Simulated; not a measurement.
The numbers below are computed, except where a source is named.
Neutral meitnerium, 109 electrons, occupied as [Rn] 5f14 6d7 7s2 (a chosen configuration; the ground configuration is not known).

Code: a radial shooting solver on a logarithmic mesh with Libxc functionals. Model: Dirac Kohn-Sham, BLYP, spin-unpolarised, spherical densities, finite nucleus; open shells fill j = l - 1/2 first; Fermi nuclear charge, rms radius 6.02 fm (estimated from 0.836 A^(1/3) + 0.57 fm).

Energy parts (eV):
total: -1195996.64
kinetic: 1657133.94
electron-nucleus: -3265839.59
Hartree: 430852.11
exchange-correlation: -18143.10

Orbitals (lengths in bohr, moments of r in powers of bohr):
| orbital | occ. | eigenvalue (eV) | <1/r> | small-component weight |
|---|---|---|---|---|
| 1s1/2 | 2 | -177793.6 | 173.6 | 1.92e-01 |
| 2s1/2 | 2 | -35638.87 | 46.06 | 4.71e-02 |
| 2p1/2 | 2 | -34686.57 | 46.53 | 4.76e-02 |
| 2p3/2 | 4 | -25388.69 | 27.83 | 3.67e-02 |
| 3s1/2 | 2 | -9466.875 | 16.26 | 1.65e-02 |
| 3p1/2 | 2 | -9002.766 | 16.28 | 1.66e-02 |
| 3p3/2 | 4 | -6769.343 | 11.30 | 1.33e-02 |
| 3d3/2 | 4 | -6038.596 | 11.20 | 1.32e-02 |
| 3d5/2 | 6 | -5643.720 | 10.41 | 1.25e-02 |
| 4s1/2 | 2 | -2654.181 | 6.933 | 6.37e-03 |
| 4p1/2 | 2 | -2428.955 | 6.853 | 6.30e-03 |
| 4p3/2 | 4 | -1799.955 | 5.157 | 5.04e-03 |
| 4d3/2 | 4 | -1447.709 | 4.989 | 4.81e-03 |
| 4d5/2 | 6 | -1343.164 | 4.710 | 4.55e-03 |
| 4f5/2 | 6 | -879.9968 | 4.492 | 4.20e-03 |
| 4f7/2 | 8 | -849.6045 | 4.388 | 4.09e-03 |
| 5s1/2 | 2 | -663.3064 | 3.192 | 2.37e-03 |
| 5p1/2 | 2 | -564.3363 | 3.088 | 2.26e-03 |
| 5p3/2 | 4 | -388.4800 | 2.430 | 1.75e-03 |
| 5d3/2 | 4 | -243.9878 | 2.221 | 1.52e-03 |
| 5d5/2 | 6 | -218.7155 | 2.106 | 1.41e-03 |
| 5f5/2 | 6 | -51.2254 | 1.700 | 9.68e-04 |
| 5f7/2 | 8 | -46.3127 | 1.654 | 9.26e-04 |
| 6s1/2 | 2 | -110.4025 | 1.386 | 6.59e-04 |
| 6p1/2 | 2 | -76.5710 | 1.270 | 5.65e-04 |
| 6p3/2 | 4 | -43.1860 | 0.9830 | 3.76e-04 |
| 6d3/2 | 4 | -6.9073 | 0.6866 | 1.83e-04 |
| 6d5/2 | 3 | -4.7366 | 0.6238 | 1.52e-04 |
| 7s1/2 | 2 | -7.8782 | 0.4696 | 8.43e-05 |
| 7p1/2 | 0 | -2.4012 | 0.3432 | 4.20e-05 |

The highest occupied level is 6d5/2 at -4.737 eV. The electron density at the nucleus is 2.675e+07 e/bohr^3. Summed over all electrons, <r^2> = 82.56 bohr^2, which gives a Langevin (diamagnetic) susceptibility term of -65.4 x 10^-6 cm^3/mol.

Run time: the calculation behind this took 0.21 s of wall time on one thread (processor not recorded).
